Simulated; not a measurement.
Ba11+, configuration [Ar] 3d9 4s2 4p6 4d10 (not the ground configuration).

Calculated with a radial shooting solver on a logarithmic mesh with Libxc functionals: scalar-relativistic Kohn-Sham, BLYP, spin-polarised, spherical densities, finite nucleus; open shells are filled with parallel spins first (spin-orbit coupling, left out, can overturn this in heavy ions); Fermi nuclear charge, rms radius 4.8378 fm.

Energy parts (hartree):
part                       energy
total                  -8075.7665
kinetic                 8528.2762
electron-nucleus      -19215.4803
Hartree                 2802.1693
exchange-correlation    -190.7318

Orbitals (lengths in bohr, moments of r in powers of bohr; r(max) is where P^2 peaks):
| orbital | occ. | eigenvalue (hartree) | r(max) |
|---|---|---|---|
| 1s up | 1 | -1377.721 | 0.01643 |
| 1s down | 1 | -1377.720 | 0.01643 |
| 2s up | 1 | -224.8021 | 0.09287 |
| 2s down | 1 | -224.7080 | 0.09286 |
| 2p up | 3 | -202.4817 | 0.07461 |
| 2p down | 3 | -202.4092 | 0.07460 |
| 3s up | 1 | -53.31509 | 0.2653 |
| 3s down | 1 | -53.20470 | 0.2653 |
| 3p up | 3 | -46.16672 | 0.2592 |
| 3p down | 3 | -46.05534 | 0.2593 |
| 3d up | 5 | -35.89646 | 0.2133 |
| 3d down | 4 | -35.76590 | 0.2135 |
| 4s up | 1 | -15.47524 | 0.6148 |
| 4s down | 1 | -15.45813 | 0.6153 |
| 4p up | 3 | -13.10412 | 0.6399 |
| 4p down | 3 | -13.08857 | 0.6405 |
| 4d up | 5 | -9.64368 | 0.6693 |
| 4d down | 5 | -9.62888 | 0.6703 |

The highest occupied level is 4d down at -262.02 eV. The electron density at the nucleus is 3.344e+05 e/bohr^3 (large components only). Spin moment in Bohr magnetons: 1. The spin density at the nucleus is -1.356 e/bohr^3 (1s -0.511, 2s -9.001, 3s 6.028, 4s 2.128).

Run time: the calculation behind this took 0.27 s of wall time on one thread (processor not recorded).
